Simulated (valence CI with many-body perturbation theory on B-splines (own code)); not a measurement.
**Mt60+: E2, M1 decay**

Computed by configuration interaction combined with many-body perturbation theory (CI+MBPT): three valence electrons over a frozen Dirac-Fock core [Kr] 4d10, radial functions for each j: 8 s, 8 p, 9 d, 9 f, 6 g, 3 h, 2 i, with the one-electron correlation potential Σ1 (screened to all orders), the two-electron term Σ2, the three-electron term Σ3, Breit, model QED; selected single and double excitations, second order for the rest (own B-spline code, finite nucleus).

The last digits are not significant, and no measured levels were compared; by estimate large intervals hold to a few tenths of a per cent, small ones and those within an open d or f shell to about a per cent. Core correlation moves these levels by up to 11000 cm⁻¹, and in measured spectra 5 to 20 % of such shifts remained as error; rates that hang on mixing are uncertain with them. Only levels of the ground parity were solved; by the run's estimate the other parity begins above the list, which can be wrong where configurations are misplaced. The start configuration was taken from a lighter ion of the sequence.

Lines 51 to 100 of 120 in falling wavelength, among levels below 1198900 cm⁻¹, chosen from the decays that carry over 1 % of a level's rate. Wavelengths and rates use the calculated energies. Electric multipoles are in the length gauge, E1 and E2 with the static RPA response of the core. S is in atomic units (e²a₀⁴ for E2 and M2, e²a₀⁶ for E3), for M1 in squared Bohr magnetons. Weak lines are less certain than strong ones. Lines between different terms over intervals too small for the method are left out, as are lines whose strength nearly cancels. The highest levels of a list are the least certain.

Levels are named by their leading jj configuration (3d3/2^4 stands for four electrons in 3d with j = 3/2), which in mixed levels can hold well under half, so a name can repeat and another be missing. Letters in brackets count levels of one name in rising energy.

| λ vac (Å) | Upper | Lower | Type | A (s⁻¹) | S (a.u.) |
| --- | --- | --- | --- | --- | --- |
| 329.4 | (4f5/2 4f7/2^2) J=13/2 [b] | (4f5/2^2 4f7/2) J=11/2 [b] | M1 | 1.26e+05 | 2.34e+00 |
| 328.3 | (4f5/2 4f7/2^2) J=7/2 [a] | (4f5/2^2 4f7/2) J=7/2 [a] | M1 | 1.91e+05 | 2.01e+00 |
| 327.6 | (4f5/2 4f7/2^2) J=15/2 | (4f5/2^2 4f7/2) J=13/2 | M1 | 2.65e+05 | 5.53e+00 |
| 326.1 | (4f5/2 4f7/2^2) J=11/2 [a] | (4f5/2^2 4f7/2) J=13/2 | M1 | 3.53e+04 | 5.45e-01 |
| 324.7 | (4f5/2 4f7/2^2) J=7/2 [a] | (4f5/2^2 4f7/2) J=5/2 [a] | M1 | 5.53e+05 | 5.62e+00 |
| 318.9 | (4f7/2^3) J=11/2 | (4f5/2 4f7/2^2) J=9/2 [b] | M1 | 3.81e+05 | 5.50e+00 |
| 316.3 | (4f5/2 4f7/2^2) J=3/2 [a] | (4f5/2^2 4f7/2) J=3/2 [a] | M1 | 6.79e+05 | 3.18e+00 |
| 313.8 | (4f5/2 4f7/2^2) J=7/2 [b] | (4f5/2^2 4f7/2) J=9/2 [b] | M1 | 7.51e+03 | 6.89e-02 |
| 313.2 | (4f5/2 4f7/2^2) J=3/2 [a] | (4f5/2^2 4f7/2) J=5/2 [a] | M1 | 9.83e+04 | 4.48e-01 |
| 310.5 | (4f5/2 4f7/2^2) J=13/2 [a] | (4f5/2^2 4f7/2) J=11/2 [a] | M1 | 9.98e+05 | 1.55e+01 |
| 310.1 | (4f7/2^3) J=9/2 | (4f5/2 4f7/2^2) J=7/2 [a] | M1 | 4.69e+05 | 5.18e+00 |
| 309.5 | (4f5/2 4f7/2^2) J=3/2 [b] | (4f5/2^2 4f7/2) J=3/2 [b] | M1 | 2.13e+05 | 9.38e-01 |
| 308.7 | (4f5/2 4f7/2^2) J=3/2 [b] | (4f5/2^2 4f7/2) J=1/2 | M1 | 4.44e+05 | 1.94e+00 |
| 308.2 | (4f5/2 4f7/2^2) J=3/2 [b] | (4f5/2^2 4f7/2) J=5/2 [b] | M1 | 1.29e+05 | 5.61e-01 |
| 307.8 | (4f5/2 4f7/2^2) J=9/2 [a] | (4f5/2^2 4f7/2) J=9/2 [a] | M1 | 6.02e+05 | 6.51e+00 |
| 307.4 | (4f7/2^3) J=9/2 | (4f5/2 4f7/2^2) J=11/2 [a] | M1 | 1.32e+05 | 1.42e+00 |
| 301.6 | (4f5/2^2 4f7/2) J=9/2 [a] | (4f5/2^3) J=9/2 | M1 | 4.11e+05 | 4.18e+00 |
| 298.8 | (4f5/2 4f7/2^2) J=13/2 [b] | (4f5/2^2 4f7/2) J=15/2 | M1 | 4.10e+04 | 5.67e-01 |
| 297.2 | (4f5/2 4f7/2^2) J=5/2 [b] | (4f5/2^2 4f7/2) J=3/2 [b] | M1 | 2.06e+05 | 1.20e+00 |
| 297.1 | (4f5/2 4f7/2^2) J=11/2 [a] | (4f5/2^2 4f7/2) J=9/2 [a] | M1 | 3.32e+05 | 3.87e+00 |
| 296.7 | (4f7/2^3) J=9/2 | (4f5/2 4f7/2^2) J=9/2 [a] | M1 | 4.60e+05 | 4.46e+00 |
| 296.1 | (4f5/2 4f7/2^2) J=5/2 [b] | (4f5/2^2 4f7/2) J=5/2 [b] | M1 | 4.49e+05 | 2.59e+00 |
| 294.6 | (4f5/2 4f7/2^2) J=7/2 [a] | (4f5/2^2 4f7/2) J=9/2 [a] | M1 | 1.57e+04 | 1.19e-01 |
| 294.3 | (4f5/2 4f7/2^2) J=5/2 [a] | (4f5/2^2 4f7/2) J=7/2 [a] | M1 | 1.50e+05 | 8.51e-01 |
| 294.0 | (4f5/2 4f7/2^2) J=5/2 [a] | (4f5/2^2 4f7/2) J=3/2 [a] | M1 | 1.77e+05 | 9.98e-01 |
| 293.7 | (4f5/2 4f7/2^2) J=9/2 [b] | (4f5/2^2 4f7/2) J=7/2 [a] | M1 | 6.55e+04 | 6.15e-01 |
| 292.6 | (4f7/2^3) J=15/2 | (4f5/2 4f7/2^2) J=13/2 [a] | M1 | 7.81e+05 | 1.16e+01 |
| 291.4 | (4f5/2 4f7/2^2) J=5/2 [a] | (4f5/2^2 4f7/2) J=5/2 [a] | M1 | 6.33e+04 | 3.48e-01 |
| 291.1 | (4f5/2 4f7/2^2) J=17/2 | (4f5/2^2 4f7/2) J=15/2 | M1 | 2.69e+05 | 4.43e+00 |
| 288.9 | (4f5/2^2 4f7/2) J=5/2 [b] | (4f5/2^3) J=3/2 | M1 | 1.76e+05 | 9.43e-01 |
| 288.6 | (4f5/2^2 4f7/2) J=1/2 | (4f5/2^3) J=3/2 | M1 | 3.15e+05 | 5.61e-01 |
| 287.9 | (4f5/2^2 4f7/2) J=3/2 [b] | (4f5/2^3) J=3/2 | M1 | 4.81e+03 | 1.70e-02 |
| 286.9 | (4f5/2 4f7/2^2) J=5/2 [c] | (4f5/2^2 4f7/2) J=7/2 [c] | M1 | 3.66e+05 | 1.92e+00 |
| 286.9 | (4f5/2 4f7/2^2) J=9/2 [c] | (4f5/2^2 4f7/2) J=9/2 [b] | M1 | 1.20e+05 | 1.05e+00 |
| 283.8 | (4f7/2^3) J=11/2 | (4f5/2 4f7/2^2) J=11/2 [a] | M1 | 1.84e+05 | 1.87e+00 |
| 282.0 | (4f5/2 4f7/2^2) J=7/2 [b] | (4f5/2^2 4f7/2) J=5/2 [b] | M1 | 4.36e+05 | 2.90e+00 |
| 279.3 | (4f5/2 4f7/2^2) J=5/2 [b] | (4f5/2^2 4f7/2) J=7/2 [b] | M1 | 1.87e+05 | 9.08e-01 |
| 277.8 | (4f5/2 4f7/2^2) J=1/2 | (4f5/2^2 4f7/2) J=3/2 [a] | M1 | 3.51e+04 | 5.57e-02 |
| 276.6 | (4f5/2^2 4f7/2) J=13/2 | (4f5/2^3) J=9/2 | E2 | 4.06e+01 | 8.22e-04 |
| 274.7 | (4f5/2 4f7/2^2) J=9/2 [a] | (4f5/2^2 4f7/2) J=11/2 [a] | M1 | 9.24e+04 | 7.10e-01 |
| 274.7 | (4f7/2^3) J=11/2 | (4f5/2 4f7/2^2) J=9/2 [a] | M1 | 2.19e+05 | 2.02e+00 |
| 273.3 | (4f5/2 4f7/2^2) J=11/2 [b] | (4f5/2^2 4f7/2) J=13/2 | M1 | 4.30e+04 | 3.91e-01 |
| 272.9 | (4f5/2^2 4f7/2) J=7/2 [a] | (4f5/2^3) J=9/2 | M1 | 1.00e+05 | 6.05e-01 |
| 270.3 | (4f5/2 4f7/2^2) J=13/2 [b] | (4f5/2^2 4f7/2) J=13/2 | M1 | 1.24e+05 | 1.27e+00 |
| 266.7 | (4f5/2 4f7/2^2) J=7/2 [b] | (4f5/2^2 4f7/2) J=7/2 [b] | M1 | 5.55e+04 | 3.12e-01 |
| 266.1 | (4f5/2 4f7/2^2) J=11/2 [a] | (4f5/2^2 4f7/2) J=11/2 [a] | M1 | 1.17e+05 | 9.78e-01 |
| 264.7 | (4f5/2 4f7/2^2) J=7/2 [c] | (4f5/2^2 4f7/2) J=9/2 [b] | M1 | 2.44e+05 | 1.34e+00 |
| 262.3 | (4f5/2 4f7/2^2) J=9/2 [c] | (4f5/2^2 4f7/2) J=11/2 [b] | M1 | 1.55e+05 | 1.04e+00 |
| 259.1 | (4f5/2 4f7/2^2) J=3/2 [b] | (4f5/2^2 4f7/2) J=5/2 [a] | M1 | 1.49e+05 | 3.83e-01 |
| 252.6 | (4f5/2 4f7/2^2) J=11/2 [b] | (4f5/2^2 4f7/2) J=9/2 [a] | M1 | 1.83e+04 | 1.31e-01 |

The calculation behind this needed 3.3 min (wall time) on one thread of Intel Xeon Platinum 8259CL (Skylake/Cascade Lake). The host was shared with other jobs, which can slow a run.
